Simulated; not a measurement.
All-electron atom: Sb3+ in [Kr] 4d10 5s2.

Method: non-relativistic Kohn-Sham, r2SCAN, spin-polarised, spherical densities, point nucleus; meta-GGA in the generalised Kohn-Sham scheme; relativity is left out, which matters for an element this heavy; computed with a radial shooting solver on a logarithmic mesh with Libxc functionals.

Energy parts (Ry):
| part | energy |
|---|---|
| total | -12628.28535 |
| kinetic | 12623.62454 |
| electron-nucleus | -29904.68184 |
| Hartree | 4983.65843 |
| exchange-correlation | -330.88647 |

Orbitals (lengths in bohr, moments of r in powers of bohr):
orbital  occ.  eigenvalue (Ry)      <r>
1s          2        -2150.025  0.02983
2s          2        -322.5173   0.1286
2p          6        -302.0650   0.1097
3s          2        -65.22064   0.3431
3p          6        -56.69962   0.3342
3d         10        -40.95408   0.3055
4s          2        -12.56659   0.8216
4p          6         -9.65889   0.8654
4d         10         -4.79351    1.011
5s          2         -2.76261    2.096

The highest occupied level is 5s at -37.587 eV. Virial ratio -V/T = 2.00037. The electron density at the nucleus is 9.345e+04 e/bohr^3. Summed over all electrons, <r^2> = 30.75 bohr^2, which gives a Langevin (diamagnetic) susceptibility term of -24.4 x 10^-6 cm^3/mol.

Time and hardware: the calculation behind this needed 0.31 s on one thread (processor not recorded).
